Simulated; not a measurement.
Ionisation ladder of berkelium, from Bk LXXXIX to Bk XCVII. Each ion is in the ground configuration listed by NIST, and IE = E(next ion) - E(this ion), with E = 0 for the bare nucleus. All-electron calculation, Dirac Kohn-Sham, exchange-only PBE, spin-unpolarised, spherical densities, finite nucleus; open shells fill j = l - 1/2 first; Fermi nuclear charge, rms radius 5.82 fm (estimated from 0.836 A^(1/3) + 0.57 fm). Program: a radial shooting solver on a logarithmic mesh with Libxc functionals.

| species | configuration | E (hartree) | IE, Delta-SCF (eV) | -e(HOMO) (eV) | HOMO | IE, NIST (eV) | kind | error (eV) |
|---|---|---|---|---|---|---|---|---|
| Bk LXXXIX | [He] 2s2 2p5 | -19554.0017 | 28905 | 28676 | 2p3/2 | 28800 | theory | +105.1 |
| Bk XC | [He] 2s2 2p4 | -18491.7589 | 29363 | 29134 | 2p3/2 | 29300 | theory | +63.4 |
| Bk XCI | [He] 2s2 2p3 | -17412.6745 | 29822 | 29593 | 2p3/2 | 29800 | theory | +22.3 |
| Bk XCII | [He] 2s2 2p2 | -16316.7243 | 35699 | 35408 | 2p1/2 | 35500 | theory | +199.2 |
| Bk XCIII | [He] 2s2 2p1 | -15004.8034 | 36281 | 35990 | 2p1/2 | 36200 | theory | +81.3 |
| Bk XCIV | [He] 2s2 | -13671.4920 | 37110 | 36886 | 2s1/2 | 37000 | theory | +110.1 |
| Bk XCV | [He] 2s1 | -12307.7199 | 37550 | 37333 | 2s1/2 | 37458 | theory | +92.0 |
| Bk XCVI | [He] | -10927.7971 | 147806 | 146869 | 1s1/2 | 146917 | theory | +889.2 |
| Bk XCVII | 1s1 | -5496.0190 | 149554 | 148728 | 1s1/2 | 149398 | theory | +156.3 |

Reference values: NIST Atomic Spectra Database (exp. = measured, semi-emp. = semi-empirical, theory = theoretical value adopted there). Errors are taken from the NIST values before rounding. The ionisation energy per charge of the ion left behind rises most, in proportion, at Bk XCVI ([He]), from 395.26 to 1539.6 eV. Spin polarisation and multiplet splitting are left out, so open shells lie too high by an amount that depends on their filling.

Beside tabulated values, note that spin-unpolarised runs miss the spin-polarisation part of the exchange energy of open shells.

Run times: 9 timed runs behind this took 0.01 to 0.04 s of wall time each (median 0.03 s), on one thread (processor not recorded).
